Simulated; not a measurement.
The same β-hydride elimination along the group B, Al, Ga, In.

Gas-phase electronic energies from the program, PBE0-D4/def2-TZVP geometries. CBS: MP2 limit from def2 TZ/QZ plus the TZ coupled-cluster correction, frozen cores. This one scheme is used for every species. Elements past krypton have def2 core potentials. For Ga, In outer-core shells are correlated without core-valence functions, which leaves a few kJ/mol of doubt a bond. Scalar relativity is left out up to krypton.

**Question.** Order these by ΔE at CCSD(T)/CBS, lowest first. (Best estimate.)
A. `C[N](C)[InH2]` → `[InH3]` + `C=NC`
B. `C[N](C)[AlH2]` → `[AlH3]` + `C=NC`
C. `C[N](C)[GaH2]` → `[GaH3]` + `C=NC`
D. `BN(C)C` → BH₃ + `C=NC`

**Answer.** A (+34.1 kcal/mol), C (+42.1 kcal/mol), B (+50.6 kcal/mol), D (+66.7 kcal/mol).

Largest T1 diagnostic: 0.017, for `C[N](C)[InH2]`.

Wall-clock times of runs on species here: PBE0-D4/def2-TZVP vibrational analysis (9 runs), 3.5 s to 5.2 min each. They ran on 2 to 4 threads of Arm Neoverse V1 (where recorded). Some shared hosts; development build.
